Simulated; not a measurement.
Ionisation ladder of rubidium, from Rb I to Rb XXII. Each ion is in the ground configuration listed by NIST, and IE = E(next ion) - E(this ion). All-electron calculation, non-relativistic Kohn-Sham, PBE, spin-polarised, spherical densities, point nucleus; open shells are filled with parallel spins first (spin-orbit coupling, left out, can overturn this in heavy ions); relativity is left out, which matters for an element this heavy. Program: a radial shooting solver on a logarithmic mesh with Libxc functionals.

| species | configuration | IE, Delta-SCF (eV) | -e(HOMO) (eV) | HOMO | <r> HOMO (bohr) | IE, NIST (eV) | kind | error (eV) |
|---|---|---|---|---|---|---|---|---|
| Rb I | [Kr] 5s1 | 4.219 | 2.402 | 5s up | 5.26 | 4.177 | exp. | +0.042 |
| Rb II | [Kr] | 27.343 | 21.650 | 4p | 1.72 | 27.290 | exp. | +0.053 |
| Rb III | [Ar] 3d10 4s2 4p5 | 39.211 | 33.167 | 4p down | 1.65 | 39.247 | semi-emp. | -0.036 |
| Rb IV | [Ar] 3d10 4s2 4p4 | 51.609 | 45.344 | 4p down | 1.59 | 52.2 | semi-emp. | -0.591 |
| Rb V | [Ar] 3d10 4s2 4p3 | 68.932 | 61.909 | 4p up | 1.52 | 68.4 | theory | +0.492 |
| Rb VI | [Ar] 3d10 4s2 4p2 | 83.252 | 76.031 | 4p up | 1.47 | 83 | theory | +0.352 |
| Rb VII | [Ar] 3d10 4s2 4p1 | 97.824 | 90.516 | 4p up | 1.43 | 98.67 | semi-emp. | -0.846 |
| Rb VIII | [Ar] 3d10 4s2 | 131.44 | 123.49 | 4s | 1.30 | 132.8 | semi-emp. | -1.4 |
| Rb IX | [Ar] 3d10 4s1 | 149.82 | 141.59 | 4s up | 1.27 | 150.63 | exp. | -0.8 |
| Rb X | [Ar] 3d10 | 278.37 | 259.07 | 3d | 0.510 | 277.1 | exp. | +1.2 |
| Rb XI | [Ar] 3d9 | 318.04 | 297.94 | 3d down | 0.497 | 313 | theory | +4.9 |
| Rb XII | [Ar] 3d8 | 359.27 | 338.41 | 3d down | 0.485 | 356 | theory | +3.3 |
| Rb XIII | [Ar] 3d7 | 401.96 | 380.39 | 3d down | 0.474 | 400 | theory | +2.0 |
| Rb XIV | [Ar] 3d6 | 445.99 | 423.77 | 3d down | 0.463 | 443 | theory | +3.0 |
| Rb XV | [Ar] 3d5 | 505.20 | 481.41 | 3d up | 0.449 | 502 | theory | +3.2 |
| Rb XVI | [Ar] 3d4 | 553.73 | 529.23 | 3d up | 0.439 | 550 | theory | +3.7 |
| Rb XVII | [Ar] 3d3 | 603.64 | 578.46 | 3d up | 0.431 | 601 | theory | +2.6 |
| Rb XVIII | [Ar] 3d2 | 654.83 | 629.03 | 3d up | 0.422 | 654 | theory | +0.8 |
| Rb XIX | [Ar] 3d1 | 707.19 | 680.82 | 3d up | 0.415 | 706 | theory | +1.2 |
| Rb XX | [Ar] | 856.95 | 832.88 | 3p | 0.451 | 857 | semi-emp. | 0.0 |
| Rb XXI | [Ne] 3s2 3p5 | 905.12 | 881.05 | 3p down | 0.446 | 905 | semi-emp. | -0.2 |
| Rb XXII | [Ne] 3s2 3p4 | 952.95 | 929.15 | 3p down | 0.442 | 959 | semi-emp. | -5.9 |

Reference values: NIST Atomic Spectra Database (exp. = measured, semi-emp. = semi-empirical, theory = theoretical value adopted there). Errors are taken from the NIST values before rounding. The ionisation energy per charge of the ion left behind rises most, in proportion, at Rb II ([Kr]), from 4.219 to 13.671 eV. Against the entries that are not theoretical the mean signed error is -0.2 % and the largest -1.1 %. Relativity is left out here, which matters for elements this heavy. Open shells are spherical and high-spin; term and fine-structure splittings are not resolved.

Run times: 23 timed runs behind this took 0.09 to 3.8 s of wall time each (median 0.12 s), on one thread (processor not recorded).
